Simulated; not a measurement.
Reaction: CH5Ge (SMILES [CH2][GeH3], doublet) → CH5Ge (SMILES [CH3][GeH2], doublet)
Each species at its own B3LYP-D3(BJ)/def2-TZVP minimum.

Total energies in hartree. UHF or UKS for unpaired electrons; spin-orbit terms are left out. Correlated methods leave the cores frozen (noble-gas shells, and filled d and f shells in the p block). No relativity.

| species | HF/cc-pVTZ | CCSD(T)/cc-pVTZ | HF/cc-pVQZ | CCSD(T)/cc-pVQZ | CCSDT(Q)/cc-pVTZ |
|---|---|---|---|---|---|
| 1: CH5Ge (SMILES [GeH3][CH2], doublet) | -2116.14412 | -2116.46576 | -2116.15064 | -2116.48785 | -2116.46717 |
| 2: CH5Ge (SMILES [GeH2][CH3], doublet) | -2116.16475 | -2116.49772 | -2116.17098 | -2116.51965 | -2116.49902 |

### Question
Work out the isomerisation energy (electronic) in kJ/mol: take Hartree-Fock from cc-pVQZ, extrapolate the CCSD(T) correlation energy as X^-3 (X = 3, 4), and add CCSDT(Q) - CCSD(T) in cc-pVTZ. 1 hartree = 2625.5 kJ/mol.

### Answer

Species 1: correlation (64·(-0.33721) - 27·(-0.32164))/37 = -0.34857; step -0.00141; E1 = -2116.15064 + (-0.34857) + (-0.00141) = -2116.50062
Species 2: correlation (64·(-0.34867) - 27·(-0.33297))/37 = -0.36013; step -0.00130; E2 = -2116.17098 + (-0.36013) + (-0.00130) = -2116.53241
-1·E1 +1·E2 = -0.03179 hartree = -83.5 kJ/mol.
